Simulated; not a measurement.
Consider the hydrogenolysis of a B–C bond: `N#CB(N)O` + H₂ → `NBO` + `C#N`.

Computed with an electronic-structure code on PBE0-D4/def2-TZVP structures; ΔE is electronic, products minus reactants. CCSD(T)/CBS adds triple-zeta CCSD(T) − MP2 to the extrapolated MP2 energy (def2 sets, frozen cores). This one scheme is used for every species. DFT in def2-TZVPP. B3LYP here is the variant with VWN-RPA as its local correlation; programs differ in this. HSE06 is defined as in plane-wave codes. One conformer a species, not always the lowest.

`N#CB(N)O`:

Cartesian coordinates in Å:
```
N 0.234 -2.093 1.535
C 0.115 -1.206 0.811
B -0.056 -0.031 -0.201
N 0.169 1.271 0.233
O -0.420 -0.284 -1.489
H 0.438 1.495 1.174
H 0.071 2.061 -0.380
H -0.549 -1.214 -1.682
```

H₂:

Cartesian coordinates in Å:
```
H 0.330 -0.101 -0.142
H -0.330 0.101 0.142
```

`NBO`:

Z-matrix (Å, degrees):
```
N
B 1 1.397
H 1 1.003 2 122.7
H 1 1.006 2 122.6 3 -180.0
O 2 1.371 1 118.7 3 -180.0
H 2 1.202 1 119.9 3 -0.0
H 5 0.957 2 112.5 1 -180.0
```

`C#N`:

Cartesian coordinates in Å:
```
C -0.017 0.007 -0.018
N 0.736 -0.311 0.785
H -0.719 0.304 -0.766
```

| level | ΔE (kJ/mol) | difference from CCSD(T)/CBS |
| --- | --- | --- |
| LDA (SPW92) | 42.9 | 9.3 |
| PBE-D4 | 41.4 | 7.8 |
| revPBE-D4 | 45.1 | 11.5 |
| BLYP-D4 | 40.8 | 7.2 |
| r2SCAN-D4 | 42.4 | 8.8 |
| B97M-V | 39.4 | 5.8 |
| PBE0-D4 | 37.9 | 4.3 |
| B3LYP-D4 | 37.4 | 3.8 |
| r2SCANh-D4 | 40.7 | 7.1 |
| r2SCAN0-D4 | 38.5 | 4.9 |
| BHLYP-D4 | 33.1 | -0.5 |
| CAM-B3LYP-D4 | 33.8 | 0.2 |
| ωB97X-V | 33.9 | 0.3 |
| ωB97M-V | 35.6 | 2.0 |
| B2PLYP | 33.2 | -0.4 |
| PBE-QIDH | 35.4 | 1.8 |
| PBE | 37.3 | 3.7 |
| revPBE | 35.1 | 1.5 |
| BLYP | 32.4 | -1.2 |
| r2SCAN | 41.2 | 7.6 |
| PBE0 | 34.3 | 0.7 |
| B3LYP | 30.9 | -2.7 |
| r2SCANh | 39.5 | 5.9 |
| HSE06 | 34.6 | 1.0 |
| BHLYP | 28.1 | -5.5 |
| CAM-B3LYP | 30.1 | -3.5 |
| LC-ωPBE | 31.0 | -2.6 |
| MP2/def2-SVP | 39.1 | 5.5 |
| CCSD/def2-SVP | 29.9 | -3.7 |
| CCSD(T)/def2-SVP | 33.4 | -0.2 |
| HF/def2-TZVPP | 20.4 | -13.2 |
| MP2/def2-TZVPP | 38.8 | 5.2 |
| SCS-MP2/def2-TZVPP | 34.2 | 0.6 |
| CCSD/def2-TZVPP | 29.7 | -3.9 |
| CCSD(T)/def2-TZVPP | 33.6 | 0.0 |
| HF/def2-QZVPP | 20.2 | -13.4 |
| MP2/def2-QZVPP | 38.7 | 5.1 |
| SCS-MP2/def2-QZVPP | 34.1 | 0.5 |
| HF/CBS(def2) | 20.1 | -13.5 |
| MP2/CBS(def2) | 38.8 | 5.2 |
| CCSD(T)/CBS | 33.6 | 0 |

Largest T1 diagnostic among the species: 0.014.

From PBE to PBE0 (25 % exact exchange), in def2-TZVPP and without D4, ΔE moves by −3.0 kJ/mol. In def2-TZVPP, CCSD(T) changes the Hartree–Fock value by +13.2 kJ/mol (the triples alone add +3.9 kJ/mol) and MP2 changes it by +18.4 kJ/mol. Leaving LDA and LC-ωPBE aside and taking each functional with its dispersion term where it has one, the values spread over 12.0 kJ/mol, from BHLYP-D4 to revPBE-D4. LDA lies +5.6 kJ/mol from PBE without D4.

CCSD(T)/CBS has its own doubt, a few kJ/mol and more with outer-core shells, so smaller differences from it don't rank the levels.

Wall-clock times of runs on species here (2 to 8 atoms): BLYP-D4/def2-TZVPP single point (4 runs), 0.1 to 2.1 s each on 2 threads; revPBE-D4/def2-TZVPP single point (4 runs), 0.1 to 1.9 s each on 2 threads; r2SCAN0-D4/def2-TZVPP single point (4 runs), 0.15 to 4.7 s each on 2 threads; LC-wPBE/def2-TZVPP single point (2 runs), 1.6 to 2.5 s each on 2 threads; CCSD(T)/def2-QZVPP single point (3 runs), 0.15 to 6.5 s each on 2 threads, plus one NVIDIA H100 GPU for one of the runs; PBE0-D4/def2-TZVP vibrational analysis (4 runs), 0.15 s to 1.7 min each on 2 threads. The processor was Arm Neoverse V1 (where recorded). Some hosts and some GPUs were shared with other jobs. The program was a development build.
